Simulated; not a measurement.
Reactions of C$_{2}$H$_{10}$AlNSi, SMILES `C[CH]([SiH3])[AlH][NH2]`.

Isolated molecules relaxed with PBE0-D4/def2-TZVP; ΔE leaves out vibrations. CCSD(T)/CBS is the MP2 limit (def2-TZVPP, def2-QZVPP) plus CCSD(T) − MP2 in def2-TZVPP, frozen cores. This one scheme is used for every species, atoms too. Functionals use def2-TZVPP. Open shells (•) are unrestricted, without spin–orbit coupling. Spin–orbit coupling would lower the free atoms: a little for Al, C, Si. For Ga, Se outer-core shells are correlated without core-valence functions, so the limit isn't a true one: a few kJ/mol of doubt a bond, and 10 to 20 or more in all where bonds break to atoms. Scalar relativity is left out up to krypton. One conformer a species, not always the lowest. Close contacts that the SMILES don't draw, and that count in the energies: H···B 1.32 Å in `CB[BH][AlH][NH2]`.

```
                                                                               reaction  CCSD/CBS(def2) (kcal/mol)  B2PLYP (kcal/mol)  CCSD(T)/CBS(def2) (kcal/mol)
                `C[CH]([SiH3])[AlH][NH2]` + `[AlH3]` → `C[CH]([SiH3])[AlH][AlH2]` + NH₃                       22.9               24.4                          22.6
`C[CH]([SiH3])[AlH][NH2]` + `[F][GaH][SeH]` → `C[Se][GaH][F]` + `[NH2][AlH][CH2][SiH3]`                       -4.0               -4.7                          -4.1
             `C[CH]([SiH3])[AlH][NH2]` + `OC(F)F` → `COC(F)F` + `[NH2][AlH][CH2][SiH3]`                        7.0                6.0                           7.4
                `C[CH]([SiH3])[AlH][NH2]` + `CBBC` → `CB[BH][AlH][NH2]` + `CC(C)[SiH3]`                        3.8                3.9                           0.7
                        `C[CH]([SiH3])[AlH][NH2]` + HCl → `[NH2][AlH][Cl]` + `CC[SiH3]`                      -41.1              -41.9                         -40.0
                          `C[CH]([SiH3])[AlH][NH2]` + CH₄ → `C[CH](C)[AlH][NH2]` + SiH₄                       14.8               14.5                          15.2
                `C[CH]([SiH3])[AlH][NH2]` → `[CH2]` (triplet) + `[NH2][AlH][CH2][SiH3]`                       95.9               95.9                          98.8
                              `C[CH]([SiH3])[AlH][NH2]` → Al• + 2 C• + 10 H• + N• + Si•                     1216.8             1214.8                        1230.5
                                      `C[CH]([SiH3])[AlH][NH2]` → `C[SiH2][N](C)[AlH2]`                       -4.8               -5.5                          -4.6
                      `C[CH]([SiH3])[AlH][NH2]` + CH₃OH → `C[O][AlH][NH2]` + `CC[SiH3]`                      -32.1              -33.7                         -31.1
```

Largest T1 diagnostic: 0.018, for Al•.

Wall times of runs on species here (2 to 15 atoms): PBE0-D4/def2-TZVPP single point (22 runs), 0.2 to 7 s each on 2 to 4 threads, plus one NVIDIA H100 GPU for one of the runs; CCSD(T)/def2-TZVPP single point (22 runs), 0.25 s to 16 min each on 2 to 4 threads, plus one NVIDIA H100 GPU for 4 of the runs; PBE0-D4/def2-TZVP relaxation (22 runs), 0.65 s to 2.4 min each on 2 to 4 threads, plus one NVIDIA H100 GPU for 2 of the runs; PBE0-D4/def2-TZVP vibrational analysis (18 runs), 1.5 s to 3.3 min each on 2 to 4 threads, plus one NVIDIA H100 GPU for 2 of the runs. They ran on various AMD EPYC and Arm Neoverse processors (where recorded). Some hosts and some GPUs were shared with other jobs. The program was a development build.
